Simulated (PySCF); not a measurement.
# Gas-phase XPS of `CO[SiH2]N[SiH2]C#N`, computed

Compound: C2H8N2OSi2.
SMILES with atom numbers: `[CH3:1][O:2][SiH2:3][NH:4][SiH2:5][C:6]#[N:7]`

Method: delta-SCF UKS SCAN, pcX-2 on the ionised atom, pcseg-1 elsewhere, spin-free X2C in PySCF 2.14.0. Each binding energy is the total energy of the core-ionised species, with the hole localised on one atom, minus that of the ground state; both are solved self-consistently, so orbital relaxation is included.

List the computed XPS lines with their assignment.

```json
{"atom(s)": "C1", "environment": "methoxy carbon", "level": "C 1s", "binding energy (eV)": "292.79", "2p1/2 (eV)": "–", "above the level's lowest (eV)": "+0.91", "count": "1"}
{"atom(s)": "O2", "environment": "silyl ether oxygen", "level": "O 1s", "binding energy (eV)": "538.43", "2p1/2 (eV)": "–", "above the level's lowest (eV)": "0.00", "count": "1"}
{"atom(s)": "Si3", "environment": "oxygen-bound silicon", "level": "Si 2p3/2", "binding energy (eV)": "107.84", "2p1/2 (eV)": "108.47", "above the level's lowest (eV)": "0.00", "count": "1"}
{"atom(s)": "Si3", "environment": "oxygen-bound silicon", "level": "Si 1s", "binding energy (eV)": "1847.86", "2p1/2 (eV)": "–", "above the level's lowest (eV)": "0.00", "count": "1"}
{"atom(s)": "N4", "environment": "nitrogen bridging silicon atoms", "level": "N 1s", "binding energy (eV)": "404.69", "2p1/2 (eV)": "–", "above the level's lowest (eV)": "0.00", "count": "1"}
{"atom(s)": "Si5", "environment": "SiH2 silicon", "level": "Si 2p3/2", "binding energy (eV)": "108.14", "2p1/2 (eV)": "108.76", "above the level's lowest (eV)": "+0.30", "count": "1"}
{"atom(s)": "Si5", "environment": "SiH2 silicon", "level": "Si 1s", "binding energy (eV)": "1848.07", "2p1/2 (eV)": "–", "above the level's lowest (eV)": "+0.21", "count": "1"}
{"atom(s)": "C6", "environment": "cyano carbon", "level": "C 1s", "binding energy (eV)": "291.88", "2p1/2 (eV)": "–", "above the level's lowest (eV)": "0.00", "count": "1"}
{"atom(s)": "N7", "environment": "cyano nitrogen", "level": "N 1s", "binding energy (eV)": "405.38", "2p1/2 (eV)": "–", "above the level's lowest (eV)": "+0.69", "count": "1"}
```

The listed C 1s values span 0.91 eV, from C6 (bonded to N (triple bond) and Si) to C1 (bonded to O and 3 H).

Lowest listed N 1s: N4, bonded to H and 2 Si. Highest, 0.69 eV above it: N7, bonded to C (triple bond).

The 2 Si 1s values lie within 0.21 eV of each other; Gaussian lines of 0.5 eV full width would blend them into one maximum.

Lowest listed Si 2p3/2: Si3, bonded to O, N and 2 H. Highest, 0.30 eV above it: Si5, bonded to N, C and 2 H. Summing the Pauling electronegativity differences to the bonded atoms, each weighted by its formal bond order, gives +3.28 for the lowest site and +2.39 for the highest; the largest sum, +3.28, belongs to Si3, 0.30 eV below the top. The smallest sum, +2.39, belongs to Si5, 0.30 eV above the lowest.

Give the binding energy of O 1s of O2 (atom 2) in hartree and in kJ/mol.

538.43 eV = 19.7869 Eh = 51951 kJ/mol.

The unrestricted hole states depart most from a pure doublet (⟨S²⟩ = 0.75; over 0.85 named) for C 1s of C6 (0.85), which makes this value less certain. Spin–orbit and ligand-field terms were added within each 2p shell after the spin-free SCF. 2p1/2 minus 2p3/2 (ligand field included): Si 0.63 eV. One conformer (not necessarily the lowest) at the PBE0-D3(BJ)/def2-SVP geometry, without solvent, vibrations or thermal averaging.

Hardware: one thread, x86-64 server (shared host). Cost: 2.0 min.

The values belong to the conformer `[CH3:1][O:2][SiH2:3][NH:4][SiH2:5][C:6]#[N:7]`: C1–O2–Si3–N4 180°, O2–Si3–N4–Si5 -178°, Si3–N4–Si5–C6 180°.
